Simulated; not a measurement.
System: C3H5F, charge 0, singlet. C3H5F (fluorocyclopropane, SMILES FC1CC1).
B3LYP-D3(BJ)/def2-TZVP minimum from the program:
```xyz
9

F      1.1003    -0.2403    -0.9364
C      0.4676    -0.0132     0.2664
C     -0.8767    -0.6176     0.4580
C     -0.7203     0.8802     0.2575
H      1.1805     0.0213     1.0799
H     -1.1390    -0.9958     1.4368
H     -1.2756    -1.1812    -0.3741
H     -1.0188     1.2767    -0.7031
H     -0.8736     1.5452     1.0966
```

Atomisation energy term by term, kcal/mol (programs: the program). Radicals and triplets start from unrestricted determinants; spin-orbit coupling is neglected. Correlated methods leave the cores frozen. Rows without X2C or -DK are non-relativistic. CBS(X,Y): correlation extrapolated as X^-3, Hartree-Fock from the larger set. A bracket is a step between two methods taken in the basis named. '+ core + X2C': CCSD(T) terms for core correlation (cc-pwCVTZ) and scalar relativity (cc-pVTZ-DK). For partners of very few electrons the exact lower level stands in for a higher one.

```csv
term,basis,kcal/mol
Hartree-Fock,cc-pVQZ,633.75
CCSD correlation,"CBS(cc-pVTZ,cc-pVQZ)",210.45
(T),"CBS(cc-pVTZ,cc-pVQZ)",13.80
CCSDT(Q) - CCSD(T),cc-pVDZ,0.49
core correlation,cc-pwCVTZ,3.60
scalar relativity,"X2C, cc-pVTZ-DK",-0.76
sum: De,,861.3
```
